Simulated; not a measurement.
Ionisation ladder of actinium, from Ac L to Ac LII. Each ion is in the ground configuration listed by NIST, and IE = E(next ion) - E(this ion). Method: scalar-relativistic Kohn-Sham, PBE, spin-polarised, spherical densities, finite nucleus; open shells are filled with parallel spins first (spin-orbit coupling, left out, can overturn this in heavy ions); Fermi nuclear charge, rms radius 5.6697 fm; computed with a radial shooting solver on a logarithmic mesh with Libxc functionals.

| species | configuration | E (hartree) | IE, Delta-SCF (eV) | IE, NIST (eV) | kind | error (eV) |
|---|---|---|---|---|---|---|
| Ac L | [Kr] 4d4 | -23991.1215 | 2743.6 | 2762 | theory | -18.4 |
| Ac LI | [Kr] 4d3 | -23890.2976 | 2813.9 | 2833 | theory | -19.1 |
| Ac LII | [Kr] 4d2 | -23786.8874 | 2884.6 | 2908 | theory | -23.4 |

Reference values: NIST Atomic Spectra Database (exp. = measured, semi-emp. = semi-empirical, theory = theoretical value adopted there). The ionisation energy per charge of the ion left behind rises most, in proportion, at Ac LI ([Kr] 4d3), from 54.871 to 55.175 eV. Open shells are spherical and high-spin; term and fine-structure splittings are not resolved. Spin-orbit splitting is averaged out at the scalar-relativistic level.

Timing: 4 timed runs behind this took 0.17 to 2.9 s of wall time each, on one thread (processor not recorded).
